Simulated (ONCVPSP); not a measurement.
**What the settings do to the ONCV potential of Fm**

Base potential:

```
Element                 : fermium (Fm)
Generator               : ONCVPSP 4.0.1
Type                    : optimised norm-conserving Vanderbilt (ONCV)
Functional              : PBE
Relativity              : scalar-relativistic
Frozen core             : [Xe] 4f14 5d10
Valence charge          : 22
Reference configuration : 5f12 6s2 6p6 (charge +2)
Partial waves           : 6s: rc 2.15 bohr, ncon 4, nbas 7, qcut 5.6 1/bohr, 2 projectors, debl 2.3 Ha; 6p: rc 2.45 bohr, ncon 4, nbas 7, qcut 5.2 1/bohr, 2 projectors, debl 2.6 Ha; d scattering state at 0.32 Ha: rc 2.55 bohr, ncon 3, nbas 7, qcut 3.1 1/bohr, 3 projectors, debl 1.6 Ha; 5f: rc 0.95 bohr, ncon 4, nbas 7, qcut 12.2 1/bohr, local
Local potential         : the f channel
Core correction         : none
```

In the s channel the program set the typed energies aside and used -2.752, 0.050 Ha. In the d channel the program set the typed energies aside and used 0.050, 1.650, 3.250 Ha.

All-electron outer shells of the reference configuration (PBE, scalar-relativistic, ld1.x):

```tsv
shell	level (eV)	outermost node (bohr)	outermost maximum (bohr)
6p	-39.63	0.76	1.39
5f	-19.69	0.37	0.82
```

Cutoffs, loose and tight: the cutoffs (Ha) at which the residual kinetic energy of the hardest occupied pseudo-wave falls to 1 and 0.1 mHa per electron. They do not see the model core or the augmentation charge, which bear on the density cutoff. Test errors are all-electron minus pseudo excitation energies from the reference, over the configurations 5f12 6s2 6p6 7s2; 5f12 6s2 6p6 7s1; 5f11 6s2 6p6; 5f12 6s2 6p6 6d0.5 7s1.5. A dash means not determined; rows that change the core or the reference have their own tests. The largest error is taken over the tests solved by every variant that gives reliable tests at all: 5f11 6s2 6p6; 5f12 6s2 6p6 7s1; 5f12 6s2 6p6 7s2.

A true bound ghost makes a file unfit for plane-wave use even where its test errors are small: the radial tests pick states by their node count and pass the ghost by.

| change | outcome | cutoff, loose | cutoff, tight | bound ghosts | GHOST(+) flags above zero | largest test error (meV) |
| --- | --- | --- | --- | --- | --- | --- |
| base | generated, projector energies reset by the program | 154 Ha | 220 Ha | s, p | s, d | +83 |
| all radii scaled by about 0.86 (s 1.84, p 2.10, d 2.18, f 0.82 bohr) | generated, projector energies reset by the program | 259 Ha | 307 Ha | s, p | s, d | +70 |
| s: qcut 4 | generated, projector energies reset by the program | 154 Ha | 220 Ha | s, p | d | +87 |
| d: rc 2 | generated, projector energies reset by the program | 154 Ha | 220 Ha | s, p | s, d | +83 |

What comes out with this change to the base: f: rc 0.9?

outcome: generated, projector energies reset by the program; cutoff, loose: 200 Ha; cutoff, tight: 249 Ha; bound ghosts: s, p; GHOST(+) flags above zero: s, d; largest test error (meV): +86.

What comes out with this change to the base: reference 5f11.5 6s2 6p6 6d0.5 7s2; waves 6s+7s: rc 2.15 bohr, ncon 4, nbas 7, qcut 5.6 1/bohr, 2 projectors; 6d: rc 2.55 bohr, ncon 3, nbas 7, qcut 3.1 1/bohr, 3 projectors, debl 1.6 Ha?

outcome: generated; cutoff, loose: 159 Ha; cutoff, tight: 220 Ha; bound ghosts: s, p; GHOST(+) flags above zero: s; largest test error (meV): -34 over the solved tests; 1 of 4 tests not solved or not reliable.

Time and hardware: 6 timed runs behind this took 6.6 to 7.5 s of wall time each (median 6.8 s), on one thread (processor not recorded).
